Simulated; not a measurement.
Program: an electronic-structure code.

Input:

```yaml
crystal:
  lattice:
    - [6.7, 0.0, 0.0]
    - [-3.35, 5.80237, 0.0]
    - [0.0, 0.0, 15.15]
  atoms:
    - { symbol: Nb, position: [0.00579784, 0.00326195, 0.17513472], spin: 0.13 }
    - { symbol: S, position: [0.33356766, 0.16714592, 0.27908995] }
    - { symbol: S, position: [0.33356512, 0.16714107, 0.0719599] }
    - { symbol: Nb, position: [0.00022925, 0.50046928, 0.16931908], spin: 0.14 }
    - { symbol: S, position: [0.3089751, 0.65485521, 0.28025102], spin: 0.06 }
    - { symbol: S, position: [0.33765571, 0.66918262, 0.0713251] }
    - { symbol: Nb, position: [0.49745536, 0.00326294, 0.17513516], spin: 0.13 }
    - { symbol: S, position: [0.84586052, 0.19172956, 0.28025374], spin: 0.06 }
    - { symbol: S, position: [0.8315203, 0.1630504, 0.07132412] }
    - { symbol: Nb, position: [0.49745284, 0.49491317, 0.17513601], spin: 0.13 }
    - { symbol: S, position: [0.84587165, 0.65485538, 0.2802518], spin: 0.06 }
    - { symbol: S, position: [0.83151736, 0.6691825, 0.07132471] }
    - { symbol: Fe, position: [0.66689178, 0.83379241, 0.31335611], spin: 2.66 }
magnetization:
  spin_polarized: true
basis:
  ecutwfc: 420.0
kpoints:
  mp_grid: { grid: [3, 3, 1] }
hamiltonian:
  xc: pbe
scf:
  occupations: { method: gaussian, width: 0.15 }
  lower_state_search: "off"
  max_iter: 66
neb:
  images: 3
  f_tol: 0.05
  max_iterations: 8
  order_check: false
  spring: 100.0
  optimiser: fire
  final_atoms:
    - { symbol: Nb, position: [-0.00342096, 0.00342096, 0.17179959] }
    - { symbol: S, position: [0.32970171, 0.15940342, 0.27688398] }
    - { symbol: S, position: [0.33177264, 0.16354529, 0.06969041] }
    - { symbol: Nb, position: [-0.00342095, 0.49315809, 0.17179959] }
    - { symbol: S, position: [0.32970171, 0.6702983, 0.27688398] }
    - { symbol: S, position: [0.33177265, 0.66822737, 0.06969041] }
    - { symbol: Nb, position: [0.50684191, 0.00342096, 0.17179959] }
    - { symbol: S, position: [0.83333332, 0.16666667, 0.27645547] }
    - { symbol: S, position: [0.83333332, 0.16666667, 0.06722451] }
    - { symbol: Nb, position: [0.5, 0.50000001, 0.1675366] }
    - { symbol: S, position: [0.84059658, 0.6702983, 0.27688398] }
    - { symbol: S, position: [0.83645471, 0.66822737, 0.06969041] }
```

Launched with:

```bash
$ dft run input.yaml --threads 4 --pin off --max-ram 10240MiB --backend cpu --events-out ev --progress --plain --runs-dir out
```

Problem. What does the program answer?

Solution. The input was rejected before any iteration.

```
Error: invalid value for `neb.final_atoms`: lists 12 atoms but crystal.atoms has 13 — the final endpoint must contain the same atoms in the same order
```

Timing: the PBE path search behind this (13 atoms in its input) lasted 0.02 s of wall time on 4 threads of Intel Xeon 6975P-C (Granite Rapids). The host was shared, and the program was a development build.
